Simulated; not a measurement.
All-electron atom: Np1.5+ in [Rn] 5f3 6d1 7s1.5 (fractional occupations, a model configuration). Calculated with a radial shooting solver on a logarithmic mesh with Libxc functionals: Dirac Kohn-Sham, LDA (Slater exchange, Perdew-Wang correlation), spin-unpolarised, spherical densities, finite nucleus; open shells are shared between the two j in proportion to 2j + 1; Fermi nuclear charge, rms radius 5.7436 fm.

Normalised radial functions P(r) = r R(r) (large component), r in bohr:

r           6d3/2    7s1/2
0.003027   0.0003   0.0483
0.003552   0.0004   0.0507
0.004135   0.0006   0.0523
0.004853   0.0008   0.0530
0.005695   0.0012   0.0525
0.00663    0.0017   0.0505
0.00778    0.0025   0.0463
0.009057   0.0035   0.0401
0.01063    0.0051   0.0308
0.01247    0.0074   0.0186
0.01452    0.0105   0.0042
0.01704    0.0150  -0.0133
0.02       0.0212  -0.0323
0.02328    0.0291  -0.0501
0.02732    0.0401  -0.0664
0.03206    0.0542  -0.0771
0.03732    0.0706  -0.0788
0.0438     0.0905  -0.0689
0.05099    0.1110  -0.0467
0.05983    0.1317  -0.0107
0.07021    0.1477   0.0335
0.08174    0.1535   0.0747
0.09592    0.1439   0.1051
0.1126     0.1127   0.1092
0.131      0.0608   0.0809
0.1538    -0.0138   0.0189
0.179     -0.0937  -0.0565
0.2101    -0.1688  -0.1263
0.2465    -0.2114  -0.1542
0.287     -0.2029  -0.1220
0.3368    -0.1331  -0.0287
0.3953    -0.0101   0.0940
0.4601     0.1300   0.1897
0.54       0.2607   0.2183
0.6337     0.3303   0.1476
0.7377     0.3113   0.0037
0.8657     0.1961  -0.1741
1.008      0.0153  -0.3019
1.183     -0.2110  -0.3352
1.388     -0.4278  -0.2420
1.616     -0.5881  -0.0549
1.896     -0.6847   0.1932
2.225     -0.7009   0.4273
2.59      -0.6507   0.5838
3.04      -0.5486   0.6483
3.567     -0.4205   0.6090
4.153     -0.2967   0.4995
4.873     -0.1831   0.3501
5.673     -0.1019   0.2151
6.658     -0.0471   0.1084
7.813     -0.0182   0.0448
9.096     -0.0061   0.0158
10.67     -0.0015   0.0041

6d3/2: eigenvalue -13.886 eV, 3 radial nodes at r = 0.150, 0.400, 1.02 bohr, <r> = 2.55 bohr, 90 % of the charge inside 3.82 bohr. 7s1/2: eigenvalue -13.876 eV, 6 radial nodes at r = 0.0151, 0.0623, 0.160, 0.350, 0.740, 1.68 bohr, <r> = 3.41 bohr, 90 % of the charge inside 4.84 bohr.

Cost: the run behind this took 0.23 s of wall time on one thread (processor not recorded).
